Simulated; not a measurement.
Reactions of Cl2H7NSi3, SMILES `[SiH3]N([SiH2]Cl)[SiH2]Cl`.

Calculated with an electronic-structure code (gas phase, PBE0-D4/def2-TZVP geometries, no zero-point term in ΔE). CBS: MP2 limit from def2 TZ/QZ plus the TZ coupled-cluster correction, frozen cores. This one scheme is used for every species, atoms too. DFT in def2-TZVPP. No spin–orbit coupling; open shells (•) take unrestricted orbitals. Spin–orbit coupling would lower the free atoms: a little for Cl, Si. Each species was taken in one conformer, which may not be the lowest.

```csv
reaction,PBE0-D4 (kcal/mol),CCSD/CBS(def2) (kcal/mol)
`[SiH3]N([SiH2]Cl)[SiH2]Cl` + `F[Si](S)(Cl)Cl` → `F[Si](Cl)(Cl)S[SiH2]Cl` + `[SiH3]N[SiH2]Cl`,-2.5,-0.6
`[SiH3]N([SiH2]Cl)[SiH2]Cl` + `CN[SiH2]Cl` → `CN([SiH2]Cl)[SiH2]Cl` + `[SiH3]N[SiH2]Cl`,-0.9,-1.3
`[SiH3]N([SiH2]Cl)[SiH2]Cl` → 2 Cl• + 7 H• + N• + 3 Si•,990.1,991.6
`[SiH3]N([SiH2]Cl)[SiH2]Cl` + `BN[SiH3]` → `BN([SiH3])[SiH2]Cl` + `[SiH3]N[SiH2]Cl`,2.4,1.7
`[SiH3]N([SiH2]Cl)[SiH2]Cl` + `CNC(C)C` → `CC(C)N(C)[SiH2]Cl` + `[SiH3]N[SiH2]Cl`,-1.3,-1.1
`[SiH3]N([SiH2]Cl)[SiH2]Cl` → Cl• + `[SiH2]N([SiH3])[SiH2]Cl`•,110.9,112.1
`[SiH3]N([SiH2]Cl)[SiH2]Cl` → `[SiH3]N[SiH2]Cl` + `[SiH]Cl`,62.5,60.9
`[SiH3]N([SiH2]Cl)[SiH2]Cl` + `F[Si](F)(S)Cl` → `F[Si](F)(Cl)S[SiH2]Cl` + `[SiH3]N[SiH2]Cl`,-2.2,-0.2
`[SiH3]N([SiH2]Cl)[SiH2]Cl` + `C=C=N` → `C=C=N[SiH2]Cl` + `[SiH3]N[SiH2]Cl`,-2.3,-2.5
```

(1) Give the CCSD(T)/CBS values in the same order. (Best estimate.)

Largest T1 diagnostic: 0.015, for `C=C=N`.

## Answers

(1) Computed: -0.7, -1.2, 1004.5, 2.0, -1.1, 114.4, 61.9, -0.3, -1.8 kcal/mol.

Wall times of runs on species here (3 to 19 atoms): PBE0-D4/def2-TZVPP single point (16 runs), 0.6 to 9 s each on 2 to 4 threads, plus one NVIDIA H100 GPU for 6 of the runs; PBE0-D4/def2-TZVP vibrational analysis (9 runs), 11 s to 3.5 min each on 2 to 4 threads, plus one NVIDIA H100 GPU for one of the runs. They ran on various AMD EPYC, Arm Neoverse and Intel Xeon processors (where recorded). Some hosts and some GPUs were shared, and the program was a development build.
